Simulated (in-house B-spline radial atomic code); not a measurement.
Settings and results of a run for Md. Computed with a B-spline radial code for spherical atoms: Dirac-Kohn-Sham relativistic LDA, spherical fractional occupations, Fermi nucleus of rms radius 5.89206 fm.

Command:
```bash
python run_scf.py task.json out
```
Settings (nuclear radius in fm, mass in u):
```
Z                101
configuration    [Rn] 5f13 7s2
hamiltonian      dirac
method           lda_x_rel,vwn
spin_polarised   False
nucleus          fermi
rms_radius       5.89206
atomic_mass      258.09843
speed_of_light   137.035999084
```

Output (hartree, bohr):
```
 radial grid: 76 intervals, B-splines of order 8, outer radius 50 bohr

 iter        energy (Eh)    residual
    1      -35691.536011    3.31e+00
    2      -35619.353757    7.75e-01
    3      -35681.204445    7.06e-01
    4      -35696.418213    1.65e-01
    5      -35696.546393    1.76e-01
    6      -35672.333987    4.31e-01
    7      -35697.189911    2.75e-02
    8      -35697.221016    1.67e-02
    9      -35697.240430    2.85e-03
   10      -35697.240717    3.36e-04
   11      -35697.240721    2.88e-05
   12      -35697.240721    2.12e-06
   13      -35697.240721    1.47e-07

 total energy                    -35697.24072
 kinetic                           46017.0738
 electron-nucleus                 -94417.9427
 Hartree                           13160.5577
 exchange-correlation               -456.9296

 first-order corrections (not in the total)
   Gaunt                            58.8675
   retardation                      -6.1381
   frequency dependence             -1.5417
   self-energy                      51.0201
   Uehling                         -14.8331
   Wichmann-Kroll                    0.8705
   recoil                            0.0409

 orbital      occ     eigenvalue          <r>       <r^2>       <1/r>       <r^4>       r_max    small
 1s1/2      2.000     -5311.9629    0.0118818 0.000201174      145.43 1.19753e-07    0.006826  1.58e-01
 2s1/2      2.000     -1029.8595    0.0489211  0.00291211     37.6362 1.54067e-05     0.04208  3.79e-02
 2p1/2      2.000      -998.0541    0.0390102  0.00195678     37.6825 8.50441e-06     0.02911  3.82e-02
 2p3/2      4.000      -775.7046    0.0504735  0.00310836     25.3258 1.90382e-05     0.03924  3.10e-02
 3s1/2      2.000      -267.6021      0.12793   0.0189075     13.5385 0.000545823      0.1194  1.32e-02
 3p1/2      2.000      -252.7035     0.119355   0.0167737     13.4695 0.000452585      0.1097  1.32e-02
 3p3/2      4.000      -200.1506     0.139832   0.0227652     10.1751 0.000811498      0.1296  1.10e-02
 3d3/2      4.000      -176.7752     0.119796   0.0168472     10.0883 0.000499298     0.09873  1.10e-02
 3d5/2      6.000      -166.6810     0.125674   0.0184134     9.49165 0.000586098      0.1039  1.05e-02
 4s1/2      2.000       -71.6224     0.275645   0.0859778     5.81514   0.0105774      0.2644  4.97e-03
 4p1/2      2.000       -64.6341      0.27222   0.0845643     5.71282   0.0104707      0.2592  4.88e-03
 4p3/2      4.000       -50.2819     0.311217    0.110042     4.57938   0.0175549      0.2967  4.05e-03
 4d3/2      4.000       -39.2529     0.304256    0.106633     4.41348   0.0173794      0.2829  3.84e-03
 4d5/2      6.000       -36.7024      0.31537    0.114325     4.20195    0.019897      0.2932  3.65e-03
 5s1/2      2.000       -16.4808     0.558067    0.348592      2.6529     0.16975      0.5358  1.75e-03
 5p1/2      2.000       -13.5590     0.573664    0.370027     2.54299    0.194505      0.5457  1.65e-03
 5p3/2      4.000        -9.7831     0.655715    0.483065     2.10374    0.332455      0.6202  1.33e-03
 4f5/2      6.000       -22.0874     0.297244    0.102612     3.97096   0.0181926      0.2437  3.31e-03
 4f7/2      8.000       -21.3712     0.302537    0.106144     3.89152   0.0193946      0.2481  3.23e-03
 5d3/2      4.000        -5.5061     0.714554    0.580395     1.88629    0.506215      0.6543  1.10e-03
 5d5/2      6.000        -4.9464     0.742715    0.627104     1.79916    0.592983      0.6777  1.03e-03
 6s1/2      2.000        -2.2461      1.23658     1.71217     1.09344     4.26397       1.124  4.17e-04
 6p1/2      2.000        -1.3764      1.37992     2.15041    0.967562     7.04015       1.216  3.32e-04
 6p3/2      4.000        -0.8123      1.68083     3.20806    0.768998     16.2039       1.443  2.20e-04
 5f5/2      5.571        -0.2511      1.06847      1.4264     1.26724     5.02008      0.7971  5.53e-04
 5f7/2      7.429        -0.1722      1.11793     1.58726        1.22     6.82237      0.8148  5.19e-04
 7s1/2      2.000        -0.1574       3.7728     16.2385     0.33201     426.082       3.134  3.82e-05
```


For the Dirac Hamiltonian the kinetic term is c α·p + (β - 1)c².

The run behind this took 2.1 s (wall time) on one thread (processor not recorded).
